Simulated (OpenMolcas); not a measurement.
**What dynamic correlation does to the levels of Rn2+**

| Quantity | Value |
| --- | --- |
| Program | OpenMolcas |
| Basis | ANO-RCC-VQZP [9s8p6d4f3g] |
| Scalar Hamiltonian | DKH2, point nucleus |
| Active space | 4 electrons in 3 orbitals (6p) |
| State averaging | 2S+1 = 3 even, 3 roots; 2S+1 = 1 even, 6 roots |
| Spin-orbit coupling | state interaction with AMFI integrals over the reference wave functions, term energies averaged over their components |

Methods on the same reference wave functions:
A. CASSCF
B. SS-CASPT2, IPEA 0.25 Eh, imaginary shift 0.1 Eh (closed shells correlated: 5d 6s)

Energies in cm-1 above 6s2 6p4 3P2.

| Level | A | B |
| --- | --- | --- |
| 6s2 6p4 3P2 | 0.0 | 0.0 |
| 6s2 6p4 3P0 [53 %] | 12757 | 11240 |
| 6s2 6p4 3P1 | 27328 | 27880 |
| 6s2 6p4 1D2 | 35898 | 34390 |
| 6s2 6p4 1S0 [53 %] | 70677 | 68660 |

From A to B the spin-free energies of the other terms of 6s2 6p4 shown, above 3P, scale by factors of 0.77 to 0.84.

The lowest spin-free term lies below A's lowest term by 0.588 hartree in B.

CASPT2 breaks the degeneracy within a term, and the mean is taken; among the terms shown or strongly mixed into the levels shown the widest spread is 210 cm-1 (6s2 6p4 1D, B). Spin-orbit splittings of 6p shells tend to come out small when the coupling is added on scalar orbitals. With the s shell closed, the reference lacks s² → p² mixing. Only configurations of the active space appear.

A share in square brackets marks a mixed level and gives the weight of the term that names it, the lowest over the columns.

Cost: of two timed runs behind this, the shorter took 6.8 s of wall time and the longer 10 s, on one thread (processor not recorded).
